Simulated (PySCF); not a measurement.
# Substituent effects on chemical shifts

Parent skeleton `[CH:1]#[C:2][C:3](=[O:4])[O:5][SiH2:6][CH3:7]`; one hydrogen on atom 6 is replaced by X. Hydrogens on one atom are averaged.

[PySCF 2.14: geometry: GFN2-xTB; GIAO PBE0/pcSseg-1 shieldings; one averaged value for each set of equivalent atoms; non-relativistic Hamiltonian; single conformer; isolated molecule]

δ = σ(ref) − σ, references computed at the same level: TMS for ¹³C (186.93 ppm) and ²⁹Si (349.16 ppm) and ¹H (31.72 ppm); H2O for ¹⁷O (336.08 ppm).

Parent (X = H): C1 82.0, C2 80.0, C3 157.7, O4 473.6, O5 210.2, Si6 -16.7, C7 -4.3, H(C1) 2.28, H(Si6) 5.13 ppm. Effects are Δδ = δ(X) − δ(H), positive for deshielding.

Known members:
```
    X    C1    C2    C3    O4     O5    Si6    C7  H(C1)  H(Si6)
 SCH3  +1.6  -0.4  +0.1  -0.9   +8.7  +29.3  +4.8  +0.08   +0.61
NHCH3  -1.0  +0.6  -0.2  -3.4  +14.5   +7.7  +2.9  -0.07   +0.44
  CH3  -0.6  +0.5  +0.2  -3.3  +10.3  +25.3  +2.9  -0.03   -0.18
 OCHO  +2.0  -0.6  +0.1  +1.8  +16.8  +13.3  +4.4  +0.13   +0.54
    F  +1.7  -0.6  -1.4  +2.2  +24.6  +15.5  +4.4  +0.10   +0.23
```

Four more derivatives gave (Δδ, ppm):
```tsv
compound	C1	C2	C3	O4	O5	Si6	C7	H(C1)	H(Si6)
1	+1.7	-0.7	-0.7	-2.5	+18.1	+30.8	+8.7	+0.07	+0.74
2	+1.9	+0.0	-1.0	-22.7	+0.1	+9.7	+5.9	+0.15	+0.49
3	-0.5	+0.2	-1.4	-0.6	+21.5	+0.5	+3.6	-0.02	+0.14
4	+2.4	-0.7	+0.2	-2.0	+11.8	+15.3	+0.4	+0.12	+0.19
```

Q: Their substituents are CH2CN, NHCHO, OCH3, SSiH3. Which is which?

A: 1: X = SSiH3 (C#CC(=O)O[Si@H](C)S[SiH3]); 2: X = NHCHO (C#CC(=O)O[Si@@H](C)NC=O); 3: X = OCH3 (C#CC(=O)O[Si@H](C)OC); 4: X = CH2CN (C#CC(=O)O[Si@@H](C)CC#N).

Unscaled 17O shifts of doubly bonded oxygen tend to come out too high, by tens of ppm or more. Experimental scales use liquid or dissolved standards, which lie at an offset from isolated H2O (liquid H2O: subtract about 36 ppm).

Timing: 10 timed runs behind this (PBE0/pcSseg-1 NMR shielding; inputs of 13 to 18 atoms) took 19 to 94 s of wall time each (median 52 s), on one thread of Arm Neoverse N1 or Arm Neoverse V1. The hosts were shared with other jobs, which can slow a run.
